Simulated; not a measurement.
Two members of one family (Series CuX(CNMe)), computed with an electronic-structure code in the gas phase. The two geometries come from different levels. Binding counts from free atoms in the multiplicity of their measured ground term, without zero-point energy. Names give formal oxidation states. A dash marks a value that wasn't run or was left out as unsound. The structures are stationary points that may keep the symmetry of their start.

First: Cu(CNMe)F (singlet, charge 0, PBE-D4/def2-SVP geometry).

| atom | x (Å) | y (Å) | z (Å) |
| --- | --- | --- | --- |
| Cu1 | 2.261 | -1.469 | 0.162 |
| C2 | 0.774 | -0.505 | 0.055 |
| N3 | -0.216 | 0.140 | -0.021 |
| C4 | -1.394 | 0.906 | -0.099 |
| H5 | -2.287 | 0.250 | -0.033 |
| H6 | -1.433 | 1.457 | -1.061 |
| H7 | -1.433 | 1.641 | 0.731 |
| F8 | 3.728 | -2.420 | 0.265 |

```json
{"level": "LDA (SPW92)/def2-TZVP", "HOMO (eV)": "-6.15", "LUMO (eV)": "-2.34", "gap (eV)": "3.81", "vertical IE (eV)": "–", "vertical triplet (eV)": "–", "binding per atom (eV)": "4.74"}
{"level": "r2SCAN-D4/def2-TZVP", "HOMO (eV)": "-5.95", "LUMO (eV)": "-1.92", "gap (eV)": "4.03", "vertical IE (eV)": "9.36", "vertical triplet (eV)": "4.20", "binding per atom (eV)": "4.06"}
{"level": "r2SCAN-D4/def2-TZVPD", "HOMO (eV)": "-5.97", "LUMO (eV)": "-1.97", "gap (eV)": "4.00", "vertical IE (eV)": "–", "vertical triplet (eV)": "–", "binding per atom (eV)": "4.07"}
{"level": "PBE0-D4/def2-SVP", "HOMO (eV)": "-6.81", "LUMO (eV)": "-0.93", "gap (eV)": "5.89", "vertical IE (eV)": "–", "vertical triplet (eV)": "–", "binding per atom (eV)": "4.07"}
{"level": "PBE0-D4/def2-TZVP", "HOMO (eV)": "-7.21", "LUMO (eV)": "-1.19", "gap (eV)": "6.03", "vertical IE (eV)": "9.23", "vertical triplet (eV)": "3.98", "binding per atom (eV)": "4.01"}
```

Metal–donor distances: 1 × C 1.77 Å, 1 × F 1.75 Å.

Second: Cu(CNMe)H (singlet, charge 0, PBE0-D4/def2-SVP geometry).

```csv
atom,x (Å),y (Å),z (Å)
Cu1,1.063,1.220,-2.253
C2,0.351,0.400,-0.745
N3,-0.095,-0.107,0.206
C4,-0.634,-0.728,1.344
H5,-1.651,-1.090,1.128
H6,-0.678,-0.013,2.177
H7,-0.007,-1.582,1.639
H8,1.650,1.899,-3.497
```

Q: Estimate the same table for the second.

A: 
```
                level  HOMO (eV)  LUMO (eV)  gap (eV)  vertical IE (eV)  vertical triplet (eV)  binding per atom (eV)
LDA (SPW92)/def2-TZVP      -5.16      -2.08      3.07                 –                      –                   4.38
  r2SCAN-D4/def2-TZVP      -5.08      -1.67      3.41              8.21                   3.71                   3.78
 r2SCAN-D4/def2-TZVPD      -5.09      -1.75      3.34                 –                      –                   3.78
     PBE0-D4/def2-SVP      -5.72      -0.69      5.03                 –                      –                   3.82
    PBE0-D4/def2-TZVP      -5.96      -0.91      5.05              8.11                   3.66                   3.75
```

Metal–donor distances: 1 × C 1.86 Å, 1 × H 1.53 Å.

Cost: 22 timed runs behind this (inputs of 8 atoms) took 0.91 to 50 s of wall time each (median 5.4 s), on 4 threads of Arm Neoverse V1. Of these: PBE0-D4/def2-SVP single point (2 runs), 1.1 s each; PBE-D4/def2-SVP relaxation, 4.9 s; PBE0-D4/def2-SVP relaxation, 7 s; PBE0-D4/def2-TZVP single point (6 runs), 2 to 42 s each; r2SCAN-D4/def2-TZVP single point (6 runs), 3.7 to 32 s each; r2SCAN-D4/def2-TZVPD single point (4 runs), 4.1 to 50 s each. Launch command: `dft run in.yaml --threads 4 --pin off --events-out ev --progress --plain --max-ram 3916MiB`. This isn't a like-for-like benchmark. The hosts were shared, so the times are rough. The program was a development build.
